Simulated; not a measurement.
Consider the cleavage of the Si–B bond: `B[SiH2][B](O)[AlH2]` + ethanol → `B[SiH2]OCC` + `O[BH][AlH2]`.

Isolated molecules relaxed with PBE0-D4/def2-TZVP; ΔE leaves out vibrations. CBS: MP2 limit from def2 TZ/QZ plus the TZ coupled-cluster correction, frozen cores. DFT in def2-TZVPP. B3LYP here is the variant with VWN-RPA as its local correlation; programs differ in this. One conformer a species, not always the lowest.

```tsv
level	ΔE (eV)
PBE0-D4	-0.79
B3LYP-D4	-1.05
ωB97X-V	-1.14
B2PLYP	-1.14
CCSD(T)/def2-TZVPP	-1.08
HF/def2-QZVPP	-1.68
HF/CBS(def2)	-1.68
CCSD/CBS(def2)	-1.18
```

Q: What does CCSD(T)/CBS give? (Best estimate.)

A: The calculation gave: -1.07 eV. The listed levels differ from it by 0.28, 0.02, -0.07, -0.07, -0.01, -0.61, -0.61, -0.11 eV.

Largest T1 diagnostic among the species: 0.020, so the coupled-cluster value is less sure than usual.

From PBE to PBE0 (25 % exact exchange), in def2-TZVPP and without D4, ΔE moves by −0.21 eV. The D4 term adds +0.04 eV with B3LYP and +0.02 eV with PBE0; it sums over pairs of atoms, weighted by their polarisabilities, and B3LYP, whose exchange is more repulsive, gets the larger term.

CCSD(T)/CBS has its own doubt, a few kJ/mol and more with outer-core shells, so smaller differences from it don't rank the levels.

Wall times of runs on species here (7 to 14 atoms): PBE0-D4/def2-TZVPP single point (4 runs), 0.7 to 3.7 s each; wB97X-V/def2-TZVPP single point (4 runs), 1.9 to 10 s each; PBE0-D4/def2-TZVP relaxation (4 runs), 6 to 59 s each; CCSD(T)/def2-TZVPP single point (4 runs), 5.5 s to 5.1 min each. They ran on 2 to 4 threads of AMD EPYC 9R45 or Arm Neoverse V2 (where recorded). Some hosts were shared, and the program was a development build.
